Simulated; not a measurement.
Q: The mean radii <r> (bohr) of the occupied orbitals of an atom or ion are listed with their occupations. All-electron calculation, Dirac Kohn-Sham, LDA (Slater exchange, Perdew-Wang correlation), spin-unpolarised, spherical densities, finite nucleus; Fermi nuclear charge, rms radius of each element as measured or else 0.836 A^(1/3) + 0.57 fm. Program: a radial shooting solver on a logarithmic mesh with Libxc functionals.

| orbital | occ. | <r> |
|---|---|---|
| 1s1/2 | 2 | 0.01434 |
| 2s1/2 | 2 | 0.05949 |
| 2p1/2 | 2 | 0.04834 |
| 2p3/2 | 4 | 0.05816 |
| 3s1/2 | 2 | 0.1548 |
| 3p1/2 | 2 | 0.1456 |
| 3p3/2 | 4 | 0.1633 |
| 3d3/2 | 4 | 0.1411 |
| 3d5/2 | 6 | 0.1464 |
| 4s1/2 | 2 | 0.3379 |
| 4p1/2 | 2 | 0.3367 |
| 4p3/2 | 4 | 0.3727 |
| 4d3/2 | 4 | 0.3711 |
| 4d5/2 | 6 | 0.3822 |
| 4f5/2 | 6 | 0.3761 |
| 4f7/2 | 8 | 0.3817 |
| 5s1/2 | 2 | 0.7147 |
| 5p1/2 | 2 | 0.7473 |
| 5p3/2 | 4 | 0.8281 |
| 5d3/2 | 4 | 0.9448 |
| 5d5/2 | 6 | 0.9746 |
| 6s1/2 | 2 | 1.594 |
| 6p1/2 | 2 | 1.787 |
| 6p3/2 | 4 | 2.009 |
| 7s1/2 | 1 | 3.679 |

Name the element and its charge. Open shells, if any, are shared by 2j + 1.

A: Z = 89, actinium, charge +2: Ac2+ in [Rn] 7s1. The 1s radius gives Z: for a bare nucleus <r> = (2 gamma + 1)/(2Z) with gamma = sqrt(1 - (Z/c)^2), 0.01416 bohr for Z = 89, and screening makes it slightly larger (0.01434 here). The occupations add up to 87, and the charge is Z minus that.

The run behind this took 0.2 s (wall time) on one thread (processor not recorded).
